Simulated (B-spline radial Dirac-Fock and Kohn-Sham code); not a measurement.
**Form factor and incoherent scattering function of Md⁹⁶⁺**

System: the Md⁹⁶⁺ ion, configuration [He] 2s2 2p1.

Calculated with a radial atomic solver, using Dirac-Fock densities. f₀ is the Fourier transform of the spherical electron density, S the Waller-Hartree incoherent function, and s = sin θ/λ. The electron scattering factor follows from the Mott-Bethe formula f_e = 0.023934 Å⁻¹·(Z − f₀)/s².

```csv
s (Å⁻¹),f₀,S,f_e (Å)
0,5.000,0.000,–
0.05,5.000,0.000,919.067
0.1,4.999,0.001,229.768
0.15,4.999,0.002,102.120
0.2,4.998,0.004,57.443
0.25,4.996,0.006,36.764
0.3,4.995,0.009,25.531
0.35,4.993,0.012,18.758
0.4,4.990,0.016,14.362
0.45,4.988,0.021,11.348
0.5,4.985,0.025,9.192
0.6,4.978,0.036,6.384
0.7,4.970,0.049,4.691
0.8,4.961,0.064,3.592
0.9,4.951,0.081,2.838
1,4.940,0.100,2.299
1.1,4.927,0.121,1.900
1.2,4.914,0.143,1.597
1.4,4.883,0.193,1.174
1.6,4.848,0.249,0.899
1.8,4.809,0.312,0.711
2,4.766,0.380,0.576
2.5,4.643,0.573,0.369
3,4.499,0.789,0.257
3.5,4.340,1.020,0.189
4,4.168,1.258,0.145
5,3.803,1.728,0.093
6,3.435,2.152,0.065
```

f₀ starts at the number of electrons, 5. The sum of ⟨r²⟩ over the electrons is 0.008272 bohr². For an ion f_e diverges as s goes to zero, because of the net charge.
